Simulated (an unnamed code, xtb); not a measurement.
**Isomers of CH6AlMgN in order of energy**

4 gas-phase structures of CH6AlMgN, found in a search over its isomers (lower ones may exist). Each was relaxed with GFN2-xTB; where two conformers were screened, the lower at r2SCAN-D4/def2-SVP is listed:

A. `[CH3][Al]([NH2])[MgH]`, a singlet
B. a singlet given by its coordinates
C. `C[NH][AlH][MgH]`, a singlet
D. a singlet given by its coordinates

B (Å):

```xyz
10

C     0.0142    1.8027   -0.6646
Al   -0.9348    0.1334   -0.1440
Mg   -2.0983   -2.2532    0.8310
N    -2.3307   -0.8513   -0.5028
H     0.3198    1.7972   -1.7174
H     0.9233    1.9542   -0.0676
H    -0.6070    2.6964   -0.5328
H    -0.2038   -0.6958    1.0884
H    -3.0747   -0.7644   -1.1885
H    -2.7109   -3.5759    1.4796
```

Close contacts (Å): C1–Al2 1.99, Al2–Mg3 2.83, Al2–N4 1.75, Mg3–N4 1.95, C1–H5 1.10, C1–H6 1.10, C1–H7 1.10, Al2–H8 1.66, Mg3–H8 2.47, Mg3–H10 1.60, N4–H9 1.02.

D (Å):

```xyz
10

C     0.4700    0.8842   -1.4826
Al   -0.1545    0.3524    1.3655
Mg   -2.2632    0.1075   -0.2256
N    -0.2604    0.6480   -0.4942
H     0.0499    1.0682   -2.4806
H     1.5631    0.9294   -1.4171
H    -3.5509    0.4770   -1.0429
H    -1.4148   -0.9410    1.2178
H    -0.9407    1.6154    1.9642
H     1.2111   -0.0827    1.9658
```

Close contacts (Å): C1–N4 1.25, Al2–Mg3 2.65, Al2–N4 1.89, Mg3–N4 2.09, C1–H5 1.10, C1–H6 1.10, Al2–H8 1.81, Al2–H9 1.60, Al2–H10 1.55, Mg3–H7 1.57, Mg3–H8 1.98.

Task: Estimate their order in r2SCAN-D4/def2-SVP energy at these geometries, lowest first.

Result: Calculated order at r2SCAN-D4/def2-SVP: B (0.0), A (60.6), D (110.4), C (134.5) kJ/mol.

Energies above the lowest of each column, in kJ/mol; the last columns are at B3LYP-D3(BJ)/def2-SVP geometries and were run for some of them only (a dash: not run or not comparable):

| structure | GFN2-xTB | HF/STO-3G | r2SCAN-D4/def2-SVP | B3LYP-D3(BJ)/def2-SVP |
| --- | --- | --- | --- | --- |
| B | 56.4 | 0.0 | 0.0 | 0.0 |
| A | 95.4 | 83.5 | 60.6 | 59.2 |
| D | 0.0 | 49.5 | 110.4 | – |
| C | 74.9 | 153.0 | 134.5 | – |

B3LYP-D3(BJ)/def2-SVP puts B lowest of those it was run on; GFN2-xTB picks D. Some further structures that were screened fall inside this span and aren't listed. Flexible structures stand in one conformer each, not always the lowest. Frequencies (B3LYP-D3(BJ)/def2-SVP) were run for B alone.

Over these structures GFN2-xTB departs from r2SCAN-D4/def2-SVP by 65.3 kJ/mol on average once a common shift is removed. The r2SCAN-D4/def2-SVP energy: about 1.9 s on a shared host (unnamed code).

Hardware for the timed runs behind this: 2 threads of Arm Neoverse V1. The machines were shared with other jobs. The unnamed code was a development build.
